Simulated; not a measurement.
Values are calculated unless marked as measured or tabulated.
Species: Bk+. Configuration: [Rn] 5f7 7s2 7p1 (not the ground configuration). Code: a radial shooting solver on a logarithmic mesh with Libxc functionals. Model: scalar-relativistic Kohn-Sham, LDA (Slater exchange, Perdew-Wang correlation), spin-unpolarised, spherical densities, finite nucleus; Fermi nuclear charge, rms radius 5.82 fm (estimated from 0.836 A^(1/3) + 0.57 fm).

Radial electron density D(r) = 4 pi r^2 rho(r):

r (bohr)  D(r) (e/bohr)
0.001159          34.91
0.001596          50.43
0.002216          70.98
0.003051          94.58
0.004202          118.4
0.005833          137.0
0.008032          142.5
0.01106           134.3
0.01536           124.5
0.02115           136.3
0.02912           172.9
0.04043           193.5
0.05567           167.2
0.07667           157.1
0.1064            187.8
0.1466            152.9
0.2018            119.7
0.2802            137.9
0.3859            82.94
0.5357            48.04
0.7377            40.23
1.016             22.77
1.41              12.48
1.942             5.061
2.674             1.849
3.713            0.9758
5.113            0.3358
7.041           0.04905
9.774          0.002142

D(r) has 4 maxima, at r = 0.00772, 0.0392, 0.110, 0.269 bohr, and minima at 0.0159, 0.0691, 0.192 bohr, inside which lie 1.82, 10.76, 30.15 electrons.

Timing: the calculation behind this took 0.14 s of wall time on one thread (processor not recorded).
